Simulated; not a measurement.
Th, 90 electrons, occupied as [Rn] 6d2.5 7s1.5 (fractional occupations, a model configuration). Method: Dirac Kohn-Sham, BLYP, spin-unpolarised, spherical densities, finite nucleus; open shells fill j = l - 1/2 first; Fermi nuclear charge, rms radius 5.7848 fm; computed with a radial shooting solver on a logarithmic mesh with Libxc functionals.

Unscreened Slater integrals over Kohn-Sham orbitals (hartree). Large and small components are both included. Empty in this configuration: 6d5/2.

integral            value
F0(6d3/2,6d3/2)   0.28795
F2(6d3/2,6d3/2)   0.14736
F0(6d3/2,7s1/2)   0.24099
G2(6d3/2,7s1/2)  0.090552
F0(6d3/2,6p3/2)   0.34447
F2(6d3/2,6p3/2)   0.15859
G1(6d3/2,6p3/2)   0.17451
G3(6d3/2,6p3/2)   0.10830
F0(6d3/2,6p1/2)   0.35397
G1(6d3/2,6p1/2)   0.13710
F0(6d3/2,6d5/2)   0.27902
F2(6d3/2,6d5/2)   0.14204
G2(6d3/2,6d5/2)   0.14172
G4(6d3/2,6d5/2)  0.092596
F0(7s1/2,7s1/2)   0.21660
F0(7s1/2,6p3/2)   0.26637
G1(7s1/2,6p3/2)  0.028902
F0(7s1/2,6p1/2)   0.27019
G1(7s1/2,6p1/2)  0.017625
F0(7s1/2,6d5/2)   0.23619
G2(7s1/2,6d5/2)  0.095562
F0(6p3/2,6p3/2)   0.46050
F2(6p3/2,6p3/2)   0.25113
F0(6p3/2,6p1/2)   0.48744
G2(6p3/2,6p1/2)   0.25264
F0(6p3/2,6d5/2)   0.32929
F2(6p3/2,6d5/2)   0.14564
G1(6p3/2,6d5/2)   0.15270
G3(6p3/2,6d5/2)  0.094965
F0(6p1/2,6p1/2)   0.52190
F0(6p1/2,6d5/2)   0.33740
G3(6p1/2,6d5/2)  0.073604
F0(6d5/2,6d5/2)   0.27088
F2(6d5/2,6d5/2)   0.13775
F4(6d5/2,6d5/2)  0.089824

Run time: the run behind this took 0.2 s on one thread (processor not recorded).
